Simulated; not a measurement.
Q: The mean radii <r> (bohr) of the occupied orbitals of an atom or ion are listed with their occupations. All-electron calculation, Dirac Kohn-Sham, exchange-only LDA, spin-unpolarised, spherical densities, finite nucleus; Fermi nuclear charge, rms radius of each element as measured or else 0.836 A^(1/3) + 0.57 fm. Program: a radial shooting solver on a logarithmic mesh with Libxc functionals.

| orbital | occ. | <r> |
|---|---|---|
| 1s1/2 | 2 | 0.01261 |
| 2s1/2 | 2 | 0.05206 |
| 2p1/2 | 2 | 0.04178 |
| 2p3/2 | 4 | 0.05271 |
| 3s1/2 | 2 | 0.1359 |
| 3p1/2 | 2 | 0.1271 |
| 3p3/2 | 4 | 0.1467 |
| 3d3/2 | 4 | 0.1261 |
| 3d5/2 | 6 | 0.1318 |
| 4s1/2 | 2 | 0.2939 |
| 4p1/2 | 2 | 0.2910 |
| 4p3/2 | 4 | 0.3291 |
| 4d3/2 | 4 | 0.3236 |
| 4d5/2 | 6 | 0.3346 |
| 4f5/2 | 6 | 0.3191 |
| 4f7/2 | 8 | 0.3244 |
| 5s1/2 | 2 | 0.6018 |
| 5p1/2 | 2 | 0.6215 |
| 5p3/2 | 4 | 0.7024 |
| 5d3/2 | 4 | 0.7745 |
| 5d5/2 | 6 | 0.8027 |
| 6s1/2 | 2 | 1.334 |
| 6p1/2 | 2 | 1.494 |
| 6p3/2 | 4 | 1.778 |
| 7s1/2 | 2 | 4.052 |
| 5f5/2 | 6 | 1.242 |
| 5f7/2 | 3 | 1.307 |

Name the element and its charge. Open shells, if any, fill j = l - 1/2 first.

A: Z = 97, berkelium, charge 0: Bk in [Rn] 5f9 7s2. The 1s radius gives Z: for a bare nucleus <r> = (2 gamma + 1)/(2Z) with gamma = sqrt(1 - (Z/c)^2), 0.01244 bohr for Z = 97, and screening makes it slightly larger (0.01261 here). The occupations add up to 97, and the charge is Z minus that.

Time and hardware: the run behind this needed 0.19 s (wall time) on one thread (processor not recorded).
